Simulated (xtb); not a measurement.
C₅H₆O₂, SMILES CC([C@H]1C=CO1)=O. All values are semi-empirical tight-binding results from xtb (GFN2-xTB unless named), good for trends rather than for accurate numbers. The structure is a stationary point at GFN2-xTB. The structure was generated by enumeration; whether it is a known compound was not checked. One conformer was computed; it need not be the lowest.

Optimised geometry:

```xyz
13

C     -1.4771    -1.1328     0.2833
C     -0.9352     0.2306     0.5849
O     -1.3436     0.9494     1.4590
C      0.2311     0.6619    -0.2834
C      1.5893     0.2581     0.2480
C      1.7223    -0.4878    -0.8499
O      0.5078    -0.1791    -1.4258
H     -0.6767    -1.8666     0.3556
H     -2.2769    -1.3809     0.9750
H     -1.8446    -1.1486    -0.7410
H      0.1337     1.7096    -0.5720
H      2.1359     0.4874     1.1342
H      2.4323    -1.1437    -1.3144
```
Charge 0, spin multiplicity 1.

Computed properties:
```json
{
 "orbital_gap": "3.74 eV",
 "dipole_moment": "2.44 D",
 "zero_point_energy": "61.1 kcal/mol",
 "G − E(el) at 298.15 K (modified RRHO)": "41.5 kcal/mol",
 "static polarisability (D4 model)": "63.2 bohr³",
 "solvation energy, GFN2-xTB/ALPB(water)": "-2.8 kcal/mol",
 "solvation energy, GFN2-xTB/ALPB(acetonitrile)": "-6.7 kcal/mol"
}
```

Computed IR lines (harmonic; lines under 4 % of the strongest left out, lines within 3 cm⁻¹ merged):
ν (cm⁻¹): 527 (w), 594 (w), 845 (w), 958 (w), 1045 (w), 1186 (m), 1193 (m), 1251 (m), 1361 (w), 1437 (w), 1442 (w), 1627 (w), 1777 (vs) (against the strongest line: vs over 80 %, s over 45 %, m over 15 %, w over 4 %, vw less)

Q: Give the atomic charges and the Wiberg bond orders between heavy atoms. (An estimate is asked for; the answer gives what the named calculation found.)

A: charges (e) C1 -0.14, C2 0.24, O3 -0.34, C4 0.09, C5 -0.08, C6 0.10, O7 -0.28, H8 0.08, H9 0.07, H10 0.09, H11 0.07, H12 0.05, H13 0.05. Bond orders C1–C2 1.02, C2–O3 1.86, C2–C4 0.96, C4–C5 0.98, C5–C6 1.81, C4–O7 0.95, C6–O7 1.06.
